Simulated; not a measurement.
The same group exchange along the group O, S, Se, Te.

Computed with an electronic-structure code on PBE0-D4/def2-TZVP structures; ΔE is electronic, products minus reactants. CCSD(T)/CBS adds triple-zeta CCSD(T) − MP2 to the extrapolated MP2 energy (def2 sets, frozen cores). This one scheme is used for every species. DFT in def2-TZVPP. def2 core potentials past Kr. For Se, Te outer-core shells are correlated without core-valence functions, which leaves a few kJ/mol of doubt a bond. Scalar relativity is left out up to krypton. Each species was taken in one conformer, which may not be the lowest.

| reaction | CCSD(T)/CBS(def2) (kJ/mol) |
| --- | --- |
| `BO` + `CCCCl` → `BCCCCl` + H₂O | 140 |
| `BS` + `CCCCl` → `BCCCCl` + H₂S | 99 |
| `B[SeH]` + `CCCCl` → `BCCCCl` + H₂Se | 95 |
| `B[TeH]` + `CCCCl` → `BCCCCl` + H₂Te | ? |

Fill in the missing values. (An estimate is asked.)

The calculation gave: `B[TeH]` + `CCCCl` → `BCCCCl` + H₂Te: +82.2 kJ/mol.

Largest T1 diagnostic: 0.015, for `B[TeH]`.

Wall times of runs on species here: PBE0-D4/def2-TZVP vibrational analysis (9 runs), 0.8 s to 3.3 min each. They ran on 2 threads of AMD EPYC 7R13 or Arm Neoverse V1 (where recorded). Some shared hosts; development build.
